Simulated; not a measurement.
Reactions of `[SiH3][N]([SiH3])[GeH3]`.

Isolated molecules relaxed with PBE0-D4/def2-TZVP; ΔE leaves out vibrations. CBS: MP2 limit from def2 TZ/QZ plus the TZ coupled-cluster correction, frozen cores. This one scheme is used for every species. Double bonds are as drawn, so ΔE can hold a change between cis and trans. No spin–orbit coupling; open shells (•) take unrestricted orbitals. For Ge outer-core shells are correlated without core-valence functions, which leaves a few kJ/mol of doubt a bond. Scalar relativity is left out up to krypton. One conformer a species, not always the lowest.

| reaction | CCSD/CBS(def2) (kJ/mol) | CCSD(T)/CBS(def2) (kJ/mol) |
| --- | --- | --- |
| `[SiH3][N]([SiH3])[GeH3]` + `N=C(O)F` → `O/C(F)=N/[SiH3]` + `[SiH3][NH][GeH3]` | 11 | 12 |
| `[SiH3][N]([SiH3])[GeH3]` + `[NH2][Zn][OH]` → `[NH2][Zn][O][SiH3]` + `[SiH3][NH][GeH3]` | -52 | -48 |
| `[SiH3][N]([SiH3])[GeH3]` + `C=CC=S` → `C=CC([SiH3])=S` + `[SiH3][NH][GeH3]` | 80 | 78 |
| `[SiH3][N]([SiH3])[GeH3]` + `NB(O)F` → `NB(F)[O][GeH3]` + `[SiH3]N[SiH3]` | -22 | -20 |
| `[SiH3][N]([SiH3])[GeH3]` + `N=CO` → `O/C=N/[SiH3]` + `[SiH3][NH][GeH3]` | 13 | 14 |
| `[SiH3][N]([SiH3])[GeH3]` → `[SiH3][N][GeH3]`• + `[SiH3]`• | 469 | 479 |
| `[SiH3][N]([SiH3])[GeH3]` + `NB(O)F` → `OB(F)[NH][GeH3]` + `[SiH3]N[SiH3]` | -1 | 1 |
| `[SiH3][N]([SiH3])[GeH3]` + `CB[SiH2][AlH2]` → `[AlH2][SiH2]BC[SiH3]` + `[SiH3][NH][GeH3]` | 46 | 45 |
| `[SiH3][N]([SiH3])[GeH3]` + `[OH][GeH2][F]` → `[F][GeH2][O][GeH3]` + `[SiH3]N[SiH3]` | -20 | -18 |
| `[SiH3][N]([SiH3])[GeH3]` → `[SiH3][N]([SiH3])[GeH]` + H₂ | 113 | 110 |

Largest T1 diagnostic: 0.017, for `C=CC([SiH3])=S`.

Wall-clock times of runs on species here (2 to 15 atoms): PBE0-D4/def2-TZVP relaxation (22 runs), 0.15 s to 2.6 min each; PBE0-D4/def2-TZVP vibrational analysis (17 runs), 0.15 s to 4.4 min each. They ran on 2 to 4 threads of various AMD EPYC, Arm Neoverse and Intel Xeon processors (where recorded). Some hosts were shared, so the times are rough. The program was a development build.
